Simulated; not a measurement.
Species: He+. Configuration: 1s1.

All-electron calculation, non-relativistic Kohn-Sham, PBE, spin-polarised, spherical densities, point nucleus; open shells are filled with parallel spins first. Program: a radial shooting solver on a logarithmic mesh with Libxc functionals.

Energy parts (hartree):
total: -1.99377
kinetic: 1.98786
electron-nucleus: -3.98717
Hartree: 0.61899
exchange-correlation: -0.61346

Orbitals (lengths in bohr, moments of r in powers of bohr):
| orbital | occ. | eigenvalue (hartree) | <r^2> |
|---|---|---|---|
| 1s up | 1 | -1.54489 | 0.7794 |

The highest occupied level is 1s up at -42.039 eV. Spin moment in Bohr magnetons: 1. Virial ratio -V/T = 2.00297. For comparison, the ionisation energy in NIST's Atomic Spectra Database is 54.418 eV (theoretical). In exact Kohn-Sham theory the highest level is minus the ionisation energy, but local and semilocal functionals leave it too shallow, through self-interaction and a potential that decays too fast; potentials with the right tail come closer.

Run time: the calculation behind this took 0.03 s of wall time on one thread (processor not recorded).
